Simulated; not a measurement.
A set of 12 reactions (redistribution), with CCSD(T)/CBS values in kJ/mol:

| reaction | ΔE |
| --- | --- |
| `B[SiH2]O` + `N[CH2][GeH3]` → `O[SiH2][CH2][GeH3]` + `BN` | -277.8 |
| `C[O][Ge][NH2]` + `[NH2][In]([SH])[Br]` → `[NH2][Ge][Br]` + `C[O][In]([NH2])[SH]` | 62.5 |
| `SB1N[SiH2]1` + `[SbH3]` → `B1N[SiH2]1` + `[SH][SbH2]` | 17.7 |
| `C[O][In]([CH3])[NH2]` + `[OH][Ga]([OH])[CH2]F` → `C[O][In]([NH2])[F]` + `C[CH2][Ga]([OH])[OH]` | -133.3 |
| `NC[SiH3]` + `[SiH3][O][GeH2][O][SiH3]` → `[SiH3][O][GeH2][SiH3]` + `NCO[SiH3]` | 85.9 |
| `O=C=[N][InH2]` + `[CH3][AlH][SiH2]F` → `F[SiH2][InH2]` + `[CH3][AlH][N]=C=O` | -93.6 |
| `C[CH2][InH][F]` + `OB(O)CF` → `F[CH2][InH][F]` + `CCB(O)O` | -2.6 |
| `[OH][Al]([OH])[SiH3]` + `[CH3][GeH]([OH])[F]` → `[CH3][Al]([OH])[SiH3]` + `[OH][GeH]([OH])[F]` | 96.3 |
| `O[SiH](F)[O][GeH3]` + `BC1CO1` → `O[Si@@H](F)[C@@H]1CO1` + `B[O][GeH3]` | 6.7 |
| `B[SiH2]O` + `C[O][In]([OH])[Br]` → `B[SiH](O)OC` + `[OH][InH][Br]` | -92.7 |
| `CCO[SiH2]OC` + `[SiH3]OB(S)Cl` → `CCO[SiH2]Cl` + `COB(S)O[SiH3]` | -43.7 |
| `[CH3][Ge]([F])([F])[F]` + `C#CB(C)C` → `C#[C][Ge]([F])([F])[F]` + `CB(C)C` | 55.8 |

Computed with an electronic-structure code on PBE0-D4/def2-TZVP structures; ΔE is electronic, products minus reactants. CCSD(T)/CBS is the MP2 limit (def2-TZVPP, def2-QZVPP) plus CCSD(T) − MP2 in def2-TZVPP, frozen cores. This one scheme is used for every species. DFT in def2-TZVPP. B3LYP here is the variant with VWN-RPA as its local correlation; programs differ in this. def2 core potentials past Kr. For Br, Ga, Ge, In, Sb outer-core shells are correlated without core-valence functions, which leaves a few kJ/mol of doubt a bond. Scalar relativity is left out up to krypton. One conformer a species, not always the lowest.

Question: Give the mean, mean absolute and largest difference (level minus CCSD(T)/CBS, kJ/mol) for: B3LYP-D4, ωB97M-V, PBE0, B3LYP, HF/def2-TZVPP, MP2/def2-TZVPP, SCS-MP2/def2-TZVPP, CCSD/def2-TZVPP, CCSD(T)/def2-TZVPP, MP2/def2-QZVPP, SCS-MP2/def2-QZVPP, HF/CBS(def2), MP2/CBS(def2), CCSD/CBS(def2). (An estimate is asked.)

Answer: Computed: 
```json
{"level": "B3LYP-D4", "mean": "-1.2", "mean absolute": "4.4", "largest": "9.2"}
{"level": "ωB97M-V", "mean": "-2.3", "mean absolute": "5.2", "largest": "-11.6"}
{"level": "PBE0", "mean": "-1.4", "mean absolute": "6.2", "largest": "-19.2"}
{"level": "B3LYP", "mean": "-1.1", "mean absolute": "5.1", "largest": "-14.0"}
{"level": "HF/def2-TZVPP", "mean": "1.1", "mean absolute": "7.3", "largest": "-17.4"}
{"level": "MP2/def2-TZVPP", "mean": "0.2", "mean absolute": "4.8", "largest": "-12.1"}
{"level": "SCS-MP2/def2-TZVPP", "mean": "0.7", "mean absolute": "3.8", "largest": "8.3"}
{"level": "CCSD/def2-TZVPP", "mean": "0.6", "mean absolute": "4.1", "largest": "9.7"}
{"level": "CCSD(T)/def2-TZVPP", "mean": "0.3", "mean absolute": "3.6", "largest": "10.7"}
{"level": "MP2/def2-QZVPP", "mean": "0.0", "mean absolute": "3.9", "largest": "-12.3"}
{"level": "SCS-MP2/def2-QZVPP", "mean": "0.5", "mean absolute": "2.7", "largest": "9.9"}
{"level": "HF/CBS(def2)", "mean": "1.1", "mean absolute": "7.7", "largest": "17.3"}
{"level": "MP2/CBS(def2)", "mean": "-0.2", "mean absolute": "3.9", "largest": "-12.4"}
{"level": "CCSD/CBS(def2)", "mean": "0.3", "mean absolute": "1.6", "largest": "-3.5"}
```

The largest T1 diagnostic in the set is 0.017, for `O=C=[N][InH2]` (customary mark 0.02).

CCSD(T)/CBS is a level of theory with its own doubt, and the functionals carry their triple-zeta basis error, so these figures describe this set and don't rank the functionals.

Wall times of runs on species here (4 to 16 atoms): PBE0-D4/def2-TZVPP single point (47 runs), 0.35 to 8.5 s each on 2 to 8 threads, plus one NVIDIA H100 GPU for 3 of the runs; B97M-V/def2-TZVPP single point (41 runs), 1.7 to 75 s each on 2 to 8 threads, plus one NVIDIA H100 GPU for 2 of the runs; wB97M-V/def2-TZVPP single point (47 runs), 1.6 s to 2.9 min each on 2 to 8 threads, plus one NVIDIA H100 GPU for 3 of the runs; MP2/def2-QZVPP single point (45 runs), 3.8 to 52 s each on 2 to 8 threads, plus one NVIDIA H100 GPU for 5 of the runs; PBE0-D4/def2-TZVP relaxation (47 runs), 1.9 s to 4 min each on 2 to 8 threads, plus one NVIDIA H100 GPU for 5 of the runs; PBE0-D4/def2-TZVP vibrational analysis (41 runs), 3.5 s to 6.7 min each on 2 to 8 threads, plus one NVIDIA H100 GPU for 3 of the runs. They ran on various AMD EPYC, Arm Neoverse and Intel Xeon processors (where recorded). Some hosts and some GPUs were shared, and the program was a development build.
